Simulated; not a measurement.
Reaction (formal loss of a carbene): `C[CH2][Al]([NH2])[OH]` → `[CH2]` (triplet) + `[CH3][Al]([NH2])[OH]`

Computed with an electronic-structure code on PBE0-D4/def2-TZVP structures; ΔE is electronic, products minus reactants. CCSD(T)/CBS is the MP2 limit (def2-TZVPP, def2-QZVPP) plus CCSD(T) − MP2 in def2-TZVPP, frozen cores. This one scheme is used for every species. Triplets are unrestricted, without spin–orbit coupling. Each species was taken in one conformer, which may not be the lowest.

| species | CCSD(T)/def2-TZVPP energy (Eh) |
| --- | --- |
| `C[CH2][Al]([NH2])[OH]` | -452.79364 |
| `[CH2]` (triplet) | -39.07850 |
| `[CH3][Al]([NH2])[OH]` | -413.56047 |

(1) Work out ΔE.

Largest T1 diagnostic among the species: 0.011.

Answers

(1) ΔE = (-39.07850) + (-413.56047) − (-452.79364) = 0.15467 Eh = +97.1 kcal/mol. CCSD(T)/CBS gives +99.7 kcal/mol.

From PBE to PBE0 (25 % exact exchange), in def2-TZVPP and without D4, ΔE moves by −1.9 kcal/mol. Leaving LDA and LC-ωPBE aside and taking each functional with its dispersion term where it has one, the values, not all of them listed here, spread over 9.1 kcal/mol, from r2SCAN0-D4 to ωB97X-V. LDA lies +17.2 kcal/mol from PBE without D4. The D4 term adds +2.5 kcal/mol with B3LYP and +1.4 kcal/mol with PBE0; it sums over pairs of atoms, weighted by their polarisabilities, and B3LYP, whose exchange is more repulsive, gets the larger term.

B3LYP here is the variant with VWN-RPA as its local correlation; programs differ in this.

Wall-clock times of runs on species here (3 to 13 atoms): LC-wPBE/def2-TZVPP single point, 0.55 s on 2 threads; CCSD(T)/def2-QZVPP single point, 5.5 s on 2 threads; MP2/def2-QZVPP single point (2 runs), 17 to 20 s each on 2 to 4 threads; PBE0-D4/def2-TZVP vibrational analysis (3 runs), 1.9 s to 2.5 min each on 2 to 4 threads. They ran on AMD EPYC 7R13 or Arm Neoverse V2 (where recorded). Some hosts were shared with other jobs. The program was a development build.
